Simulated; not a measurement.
Program: an electronic-structure code.

Input:

```yaml
crystal:
  periodic: [false, false, false]
  atoms:
    - { symbol: B, position_ang: [0.018876, 0.615539, -0.540776] }
    - { symbol: Cl, position_ang: [1.707378, 0.102709, -0.506973] }
    - { symbol: Cl, position_ang: [-1.043678, -0.026019, -1.765288] }
    - { symbol: Cl, position_ang: [-0.494204, 1.931241, 0.481835] }
    - { symbol: H, position_ang: [0.335005, -1.492016, 1.217703] }
    - { symbol: F, position_ang: [-0.523276, -1.131454, 1.113499] }
basis:
  gaussian: { orbitals: "6-31G*" }
hamiltonian:
  xc: cam_b3lyp
  dispersion: d4
neb:
  order_check: false
  images: 7
  f_tol: 0.05
  max_iterations: 8
  initial_path: linear
  final_atoms:
    - { symbol: B, position_ang: [0.018876, 0.615539, -0.540776] }
    - { symbol: Cl, position_ang: [1.707378, 0.102709, -0.506973] }
    - { symbol: Cl, position_ang: [-1.043678, -0.026019, -1.765288] }
    - { symbol: Cl, position_ang: [-0.494204, 1.931241, 0.481835] }
    - { symbol: H, position_ang: [0.335005, -1.492016, 1.217703] }
    - { symbol: F, position_ang: [-0.523276, -1.131454, 1.113499] }
```

Launched with:

```bash
$ dft run input.yaml --threads 2 --pin off --max-ram 3072MiB --backend cpu --events-out ev --progress --plain --runs-dir out
```

Q: Does this input run?

A: The input was rejected before any iteration.

```
Error: invalid value for `neb.final_atoms`: is identical to crystal.atoms — the two endpoints must differ for a path to exist
```

Run time: the CAM-B3LYP-D4/6-31G* path search behind this (6 atoms in its input) lasted 0.02 s of wall time on 2 threads of Arm Neoverse V2. The host was shared, so the time is rough. The program was a development build.
